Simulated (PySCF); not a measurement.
From one molecule to another.

First species: C6H7N.
Structure used (PBE0-D3(BJ)/def2-SVP), in Å, numbered top down from 1:
```
atom  x, y, z in Å
N1     2.7101    1.2497   -0.2160
C2     1.6865    0.7631    0.0306
C3     0.4160    0.1836    0.3333
C4    -0.8139    0.9585    0.8151
C5    -1.7086    0.0760   -0.0939
C6    -0.4766   -0.6897   -0.5604
C7     0.2415   -1.2880    0.5965
H8    -0.9935    0.9171    1.9005
H9    -0.7961    2.0086    0.4963
H10   -2.1823    0.6554   -0.8974
H11   -2.4809   -0.5313    0.4041
H12   -0.2675   -1.0008   -1.5862
H13   -0.3072   -1.5956    1.4941
H14    1.1073   -1.9074    0.3516
```

Second species: C7H8O2S.
InChI=1S/C7H8O2S/c1-10(8,9)7-5-3-2-4-6-7/h2-6H,1H3

Levels: wB97X-D/def2-SVPD for dipole moment, HOMO energy, LUMO energy, HOMO–LUMO gap, static isotropic polarisability and electronic spatial extent ⟨r²⟩ about the centre of nuclear charge; TDDFT wB97X-D/def2-SVPD for lowest singlet excitation; TDA wB97X-D/def2-SVPD for lowest triplet excitation (Tamm–Dancoff); PBE0-D3(BJ)/def2-SVP for rotational constant A and rotational constant C. Geometries: PBE0-D3(BJ)/def2-SVP. Each structure is a single optimised conformer of the isolated species, non-relativistic unless stated; the electronic structure was computed with PySCF and density fitting.

The conformers computed, where there is a choice (atom-mapped SMILES and torsion angles):
- `[CH3:1][S:2](=[O:3])(=[O:4])[c:5]1[cH:6][cH:7][cH:8][cH:9][cH:10]1`: C1–S2–C5–C6 86°

Values for the first species:

| Quantity | Value |
| --- | --- |
| Dipole moment | 4.54 D |
| HOMO energy | -9.73 eV |
| LUMO energy | 2.00 eV |
| HOMO–LUMO gap | 11.73 eV |
| Lowest singlet excitation | 6.74 eV |
| Lowest triplet excitation (Tamm–Dancoff) | 5.81 eV |
| Static isotropic polarisability | 69.5 au |
| Electronic spatial extent ⟨r²⟩ about the centre of nuclear charge | 697 bohr² |
| Rotational constant A | 5.849 GHz |
| Rotational constant C | 1.869 GHz |

Question: Estimate the same properties for the second species, and the change in each.

Answer: 
```tsv
property	first	second	second less first
dipole moment	4.54 D	5.26 D	+0.72 D
HOMO energy	-9.73 eV	-9.80 eV	-0.07 eV
LUMO energy	2.00 eV	0.31 eV	-1.69 eV
HOMO–LUMO gap	11.73 eV	10.11 eV	-1.62 eV
lowest singlet excitation	6.74 eV	5.39 eV	-1.35 eV
lowest triplet excitation (Tamm–Dancoff)	5.81 eV	4.16 eV	-1.65 eV
static isotropic polarisability	69.5 au	105.7 au	+36.2 au
electronic spatial extent ⟨r²⟩ about the centre of nuclear charge	697 bohr²	1636 bohr²	+939 bohr²
rotational constant A	5.849 GHz	2.517 GHz	-3.332 GHz
rotational constant C	1.869 GHz	0.725 GHz	-1.144 GHz
```

On the first: The 10 singlets span 6.74 to 8.95 eV, and their oscillator strengths add up to 0.45. The polarisability is 10.30 Å³ as a volume (1 au = 0.148185 Å³), or 1.39 au for each of the 50 electrons.

On the second: No computed singlet falls in the visible range (750 to 380 nm, 1.65 to 3.26 eV); S1 lies 2.13 eV above its blue end. In atomic units the dipole is 2.07 e·bohr (1 au = 2.5417 D).

Wall-clock times with 14 to 18 atoms in the input: PBE0-D3(BJ)/def2-SVP geometry optimisation (2 runs), 24 s to 2.8 min each; TDDFT wB97X-D/def2-SVPD (2 runs), 94 s to 10 min each. They ran on one thread (processor not recorded). This isn't a like-for-like benchmark.
